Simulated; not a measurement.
Task: The berkelium ion Bk2+, 95 electrons, occupied as [Rn] 5f8 7s1 (not the ground configuration). All-electron calculation, scalar-relativistic Kohn-Sham, PBE, spin-polarised, spherical densities, point nucleus; open shells are filled with parallel spins first (spin-orbit coupling, left out, can overturn this in heavy ions). Program: a radial shooting solver on a logarithmic mesh with Libxc functionals. Some entries of the table are withheld. Estimate them.

orbital,occ.,eigenvalue (eV),<r> (bohr)
1s up,1,-132392.3,0.01257
1s down,1,-132392.3,0.01257
2s up,1,-25283.71,0.05275
2s down,1,-25283.68,0.05275
2p up,3,-20559.29,0.05000
2p down,3,-20559.26,0.05000
3s up,1,-6505.857,0.1363
3s down,1,-6505.096,0.1363
3p up,3,-5212.149,0.1420
3p down,3,-5211.343,0.1419
3d up,5,-4188.452,0.1295
3d down,5,-4187.818,0.1295
4s up,1,-1722.927,0.2935
4s down,1,-1722.436,0.2935
4p up,3,-1301.706,0.3188
4p down,3,-1301.301,0.3188
4d up,5,-912.1832,0.3298
4d down,5,-911.7302,0.3298
4f up,7,-510.9412,0.3215
4f down,7,-510.2124,0.3214
5s up,1,-407.3839,0.6012
5s down,1,-405.0253,0.5998
5p up,3,-274.2803,0.6802
5p down,3,-271.2160,0.6783
5d up,5,-143.4221,0.7887
5d down,5,-139.7697,0.7866
6s up,1,-75.1618,1.309
6s down,1,-71.7620,1.320
6p up,3,(1),1.626
6p down,3,(2),1.648
5f up,7,-24.6462,1.159
5f down,1,-21.0021,1.186
7s up,1,-17.4382,3.193
7s down,0,-15.9996,3.216

Result: 
(1) 6p up eigenvalue (eV): -43.0913
(2) 6p down eigenvalue (eV): -40.5138

Timing: the calculation behind this took 0.42 s of wall time on one thread (processor not recorded).
